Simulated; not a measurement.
Species: the zirconium ion Zr4+. Configuration: [Ar] 3d10 4s2 4p5.75 4d0.25 (fractional occupations, a model configuration).

All-electron calculation, Dirac Kohn-Sham, HCTH/407, spin-unpolarised, spherical densities, point nucleus; open shells fill j = l - 1/2 first. Program: a radial shooting solver on a logarithmic mesh with Libxc functionals.

Energy parts (hartree):
| part | energy |
|---|---|
| total | -3598.15485 |
| kinetic | 3718.14808 |
| electron-nucleus | -8625.38965 |
| Hartree | 1424.41157 |
| exchange-correlation | -115.32485 |

Orbitals (lengths in bohr, moments of r in powers of bohr; r(max) is where P^2 peaks; r(90%) holds 90 % of the orbital's charge):
| orbital | occ. | eigenvalue (hartree) | r(max) | r(90%) | <r^4> |
|---|---|---|---|---|---|
| 1s1/2 | 2 | -656.1664 | 0.02415 | 0.0664 | 8.888e-06 |
| 2s1/2 | 2 | -92.47461 | 0.1371 | 0.251 | 0.001672 |
| 2p1/2 | 2 | -84.85421 | 0.1069 | 0.227 | 0.001119 |
| 2p3/2 | 4 | -81.69846 | 0.1106 | 0.233 | 0.001240 |
| 3s1/2 | 2 | -16.55005 | 0.4082 | 0.677 | 0.08990 |
| 3p1/2 | 2 | -13.70301 | 0.3958 | 0.688 | 0.09506 |
| 3p3/2 | 4 | -13.19831 | 0.4049 | 0.703 | 0.1037 |
| 3d3/2 | 4 | -8.17053 | 0.3448 | 0.721 | 0.1166 |
| 3d5/2 | 6 | -8.07775 | 0.3475 | 0.726 | 0.1200 |
| 4s1/2 | 2 | -3.55557 | 1.069 | 1.71 | 3.729 |
| 4p1/2 | 2 | -2.76413 | 1.143 | 1.89 | 5.489 |
| 4p3/2 | 3.75 | -2.69249 | 1.166 | 1.93 | 5.922 |
| 4d3/2 | 0.25 | -1.51831 | 1.418 | 2.56 | 17.71 |
| 4d5/2 | 0 | -1.50996 | 1.426 | 2.57 | 18.07 |
| 5s1/2 | 0 | -1.23916 | 2.555 | 3.77 | 89.21 |
| 5p1/2 | 0 | -1.01821 | 2.817 | 4.21 | 137.5 |
| 5p3/2 | 0 | -1.00266 | 2.855 | 4.26 | 144.8 |
| 4f5/2 | 0 | -0.64820 | 2.679 | 4.61 | 186.4 |
| 4f7/2 | 0 | -0.64809 | 2.680 | 4.61 | 186.5 |

The highest occupied level is 4d3/2 at -41.315 eV. The density falls to 0.001 e/bohr^3 at r = 2.93 bohr.

Cost: the calculation behind this took 0.13 s of wall time on one thread (processor not recorded).
